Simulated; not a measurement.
Reactions of `COC=O`.

Calculated with an electronic-structure code (gas phase, PBE0-D4/def2-TZVP geometries, no zero-point term in ΔE). CCSD(T)/CBS adds triple-zeta CCSD(T) − MP2 to the extrapolated MP2 energy (def2 sets, frozen cores). This one scheme is used for every species, atoms too. DFT in def2-TZVPP. B3LYP here is the variant with VWN-RPA as its local correlation; programs differ in this. Open shells (•) are unrestricted, without spin–orbit coupling. Spin–orbit coupling would lower the free atoms: a little for Cl. For Mg outer-core shells are correlated without core-valence functions, so the limit isn't a true one: a few kJ/mol of doubt a bond, and 10 to 20 or more in all where bonds break to atoms. One conformer a species, not always the lowest.

```tsv
reaction	B3LYP-D4 (eV)	CCSD(T)/CBS(def2) (eV)
`COC=O` + `[CH3][Mg][F]` → `C[CH2][Mg][F]` + `O=CO`	-0.14	-0.18
`COC=O` + Cl• → `CO[C]=O`• + HCl	-0.05	-0.04
`COC=O` + `[CH3]`• → `CO[C]=O`• + CH₄	-0.33	-0.27
`COC=O` + `N=C[SiH3]` → `O=C/N=C\[SiH3]` + CH₃OH	0.43	0.43
`COC=O` + `N=CS` → `CSC=N` + `O=CO`	-0.47	-0.50
```

Largest T1 diagnostic: 0.020, for `CO[C]=O`•.

Wall times of runs on species here (2 to 10 atoms): PBE0-D4/def2-TZVPP single point (13 runs), 0.2 to 6 s each; PBE0-D4/def2-TZVP vibrational analysis (12 runs), 1.5 s to 2.5 min each. They ran on 2 to 4 threads of various AMD EPYC and Arm Neoverse processors (where recorded). Some hosts were shared, so the times are rough. The program was a development build.
